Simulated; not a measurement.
Ca3+, 17 electrons, occupied as [He] 2s2 2p4 3s2 3p5 4f2 (not the ground configuration). All-electron calculation, Dirac Kohn-Sham, PBE, spin-unpolarised, spherical densities, point nucleus; open shells are shared between the two j in proportion to 2j + 1. Program: a radial shooting solver on a logarithmic mesh with Libxc functionals.

Normalised radial functions P(r) = r R(r) (large component), r in bohr:

```
   r/bohr * 2p3/2, o 3p1/2, + 4f5/2 (the largest magnitude, 1.74, reaches the edge; | marks zero, & curves that meet)
 0.002508                             &
 0.003292                             &
 0.004287                             &
 0.005627                             &
 0.007327                             &
 0.009618                             &
  0.01262                             &*
  0.01644                             &*
  0.02158                             +o*
  0.02832                             +o *
  0.03688                             + o *
  0.04841                             +  o  *
  0.06303                             +   o    *
  0.08273                             +    o       *
   0.1086                             +      o         *
   0.1414                             +       o             *
   0.1856                             +        o                *
   0.2436                             +       o                  *
   0.3172                             +   o                    *
   0.4164                           o +                   *
   0.5422                    o        |+           *
   0.7117              o              |+    *
   0.9341            o                | &
    1.216               o             |* +
    1.597                     o       *    +
    2.079                         o   *      +
    2.729                            o*       +
    3.582                             &        +
    4.664                             &      +
    6.122                             &   +
    8.035                             &+
    10.46                             &
```

2p3/2: eigenvalue -464.21 eV, 0 radial nodes, <r> = 0.312 bohr, 90 % of the charge inside 0.510 bohr. 3p1/2: eigenvalue -90.721 eV, 1 radial node at r = 0.390 bohr, <r> = 1.03 bohr, 90 % of the charge inside 1.55 bohr. 4f5/2: eigenvalue -13.432 eV, 0 radial nodes, <r> = 3.66 bohr, 90 % of the charge inside 5.43 bohr.

Cost: the calculation behind this took 0.09 s of wall time on one thread (processor not recorded).
